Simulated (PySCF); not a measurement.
Point-charge models of `O=CO[SiH](O)O` against its computed dipole.

Coordinates (GFN2-xTB, Å) and charges (e) from the PBE0/pcSseg-1 density (PySCF):

```csv
atom,x,y,z,Mulliken,IAO,Hirshfeld,ESP-fitted
O1,1.965,0.886,-0.301,-0.4348,-0.4630,-0.2512,-0.5731
C2,1.757,-0.289,-0.182,+0.4426,+0.4184,+0.1861,+0.6816
O3,0.586,-0.858,-0.140,-0.5545,-0.5810,-0.1924,-0.5732
Si4,-0.879,-0.021,-0.270,+1.1338,+1.4934,+0.5226,+1.1510
O5,-0.745,1.388,0.507,-0.5459,-0.7986,-0.3127,-0.7618
O6,-2.006,-0.943,0.398,-0.5287,-0.7813,-0.2971,-0.7402
H7,2.567,-1.033,-0.085,+0.1073,+0.1298,+0.0625,+0.0231
H8,-1.211,0.040,-1.674,-0.1413,-0.1738,-0.0714,-0.1525
H9,0.057,1.898,0.381,+0.2659,+0.3807,+0.1619,+0.4721
H10,-2.082,-1.065,1.342,+0.2557,+0.3755,+0.1916,+0.4728
```

Problem. What dipole does each set of charges give (1 e·Å = 4.803 D), and what does the density give?

Solution. The full density gives (0.30, -1.13, 1.02) D, 1.55 D in size; dipole vectors point from the negative to the positive end.

| scheme | μx | μy | μz | size (D) | share of the full size (%) | angle to the full dipole (°) |
| --- | --- | --- | --- | --- | --- | --- |
| Mulliken | -0.01 | -0.98 | 0.03 | 0.98 | 63 | 42 |
| IAO | 0.57 | -1.22 | -0.22 | 1.36 | 88 | 51 |
| Hirshfeld | -0.25 | -1.15 | 0.40 | 1.25 | 80 | 32 |
| ESP-fitted | 0.30 | -1.12 | 0.98 | 1.52 | 98 | 1 |

Problem. Which set comes closest?

Solution. Length of the difference vector: ESP-fitted 0.04 D, Hirshfeld 0.82 D, Mulliken 1.04 D, IAO 1.27 D. Closest: ESP-fitted. The schemes that divide the density aren't constrained to reproduce the dipole.

Problem. What is left for the Hirshfeld atoms' own dipoles?

Solution. The Hirshfeld atoms' densities add up to the full density, so μ = Σ q r + Σ (atomic dipoles). The atomic dipoles sum to (0.30, -1.13, 1.02) − (-0.25, -1.15, 0.40) = (0.55, 0.02, 0.62) D, 0.82 D in size.

Problem. With the origin at the mean of the coordinates, (0.001, 0.000, -0.002) Å, which are the largest single terms, by size, of the IAO dipole along the direction of the full one?

Solution. O5 +3.16, Si4 -2.36, H10 +2.27, O6 -2.13, H9 -2.06 D; all 10 atoms together +0.85 D. The single terms depend on the origin, their sum doesn't.

Problem. Give the size of the full dipole in other units.

Solution. 1.55 D = 0.610 au = 0.323 e·Å = 5.17 × 10⁻³⁰ C·m.

The structure is a single GFN2-xTB conformer in the gas phase; no vibrational or solvent corrections.

The run behind these numbers computed NMR shieldings as well. Hardware: an Arm Neoverse V1 with one thread, no GPU, on a shared host. Cost: 11 s.

The values belong to the conformer `[O:1]=[CH:2][O:3][SiH:4]([OH:5])[OH:6]`: O1–C2–O3–Si4 1°, C2–O3–Si4–O5 -38°, H–O5–Si4–O3 44°, H–O6–Si4–O3 73°.
